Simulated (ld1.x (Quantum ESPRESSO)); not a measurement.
LDA (PZ) ultrasoft dataset for Md, fully relativistic all-electron reference.

* Element: mendelevium
* Generator: ld1.x (Quantum ESPRESSO) 7.5
* Type: ultrasoft
* Functional: LDA (PZ)
* Relativity: fully relativistic
* Frozen core: [Xe] 4f14 5d10 5f12
* Valence charge: 11
* Reference configuration: 6s2 6p6 6d1 7s1.5 7p0.5
* Partial waves: 6s (bound): rcut 2.10, rcutus 2.25 bohr; 7s (bound): rcut 2.10, rcutus 2.25 bohr; 6p (bound): rcut 2.50, rcutus 2.70 bohr; 7p (bound): rcut 2.50, rcutus 2.70 bohr; 6d (bound): rcut 3.30, rcutus 3.55 bohr; 6d channel at 1.8 Ry: rcut 3.30, rcutus 3.55 bohr
* Local potential: all-electron potential smoothed inside 2.45 bohr (lloc = -1)
* Core correction: none
* Augmentation charge: PSQ, inside the norm-conserving radii

Open shells are filled in proportion to 2j + 1 (rel_dist='average').

All-electron outer shells of the reference configuration (LDA (PZ), scalar-relativistic, ld1.x):

```tsv
shell	level (eV)	outermost node (bohr)	outermost maximum (bohr)
5d	-148.31	0.37	0.67
6s	-67.64	0.65	1.12
6p	-29.82	0.75	1.36
5f	-11.40	0.36	0.80
7s	-5.76	1.45	2.92
6d	-2.36	0.89	2.11
7p	-1.59	1.91	4.53
```

**Question.** Does the generator finish with these settings?

**Answer.** Yes, a potential is produced and its reference levels are reproduced.

**Question.** Is the overlap operator S = 1 + Σ q|β⟩⟨β| positive definite (Bessel basis up to 400 Ry)?

**Answer.** No: its lowest eigenvalue is -0.781, in the p3/2 channel, so the generalised eigenproblem breaks down once the basis is large enough.

Its largest configuration-test error is +10 meV (6s2 6p6 6d1 7s2 7p0). Test run stopped at test 3 of 7 (negative rho).

The ghost test of this file was not conclusive. Its overlap operator is not positive definite in a basis up to 400 Ry (lowest eigenvalue s -0.04, p3/2 -0.78), so the file is unfit for use: the generalised eigenproblem breaks down once the basis is large enough, and its test numbers describe a broken file.

Time and hardware: the calculation behind this needed 2.7 s of wall time on one thread (processor not recorded).
